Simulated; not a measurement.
All-electron atom: the lawrencium ion Lr1.7+ in [Hg] 5f14 6p5.3 7s2 (fractional occupations, a model configuration).

All-electron calculation, scalar-relativistic Kohn-Sham, r2SCAN, spin-unpolarised, spherical densities, finite nucleus; meta-GGA in the generalised Kohn-Sham scheme; Fermi nuclear charge, rms radius 5.95 fm (estimated from 0.836 A^(1/3) + 0.57 fm). Program: a radial shooting solver on a logarithmic mesh with Libxc functionals.

Energy parts (eV):
total: -1020299.68
kinetic: 1268428.82
electron-nucleus: -2644484.16
Hartree: 371577.48
exchange-correlation: -15821.82

Orbitals (lengths in bohr, moments of r in powers of bohr; r(max) is where P^2 peaks):
orbital  occ.  eigenvalue (eV)      <r>   <1/r>    r(max)       <r^4>
1s          2        -153925.8  0.01142   153.0  0.006490   1.045e-07
2s          2        -30172.96  0.04789   36.17   0.04014  0.00001344
2p          6        -23898.94  0.04633   27.99   0.03566  0.00001405
3s          2        -7912.722   0.1240   13.15    0.1147   0.0004727
3p          6        -6209.691   0.1311   10.91    0.1205   0.0006260
3d         10        -4982.072   0.1202   9.950   0.09926   0.0004942
4s          2        -2164.578   0.2657   5.760    0.2543    0.009037
4p          6        -1609.833   0.2913   4.896    0.2774     0.01344
4d         10        -1139.577   0.3010   4.405    0.2799     0.01648
4f         14        -674.0418   0.2898   4.059    0.2389     0.01624
5s          2        -520.5164   0.5373   2.668    0.5156      0.1449
5p          6        -342.3252   0.6116   2.250    0.5795      0.2498
5d         10        -178.7143   0.7026   1.899    0.6431      0.4708
6s          2         -89.3866    1.171   1.140     1.073       3.374
6p        5.3         -47.3117    1.479  0.8745     1.307       9.154
5f         14         -29.3822   0.9752   1.359    0.7607       2.683
7s          2         -17.3647    2.979  0.4203     2.672       140.8

The highest occupied level is 7s at -17.365 eV. The electron density at the nucleus is 1.781e+07 e/bohr^3 (large components only). The density falls to 0.001 e/bohr^3 at r = 4.39 bohr.

The calculation behind this took 0.16 s on one thread (processor not recorded).
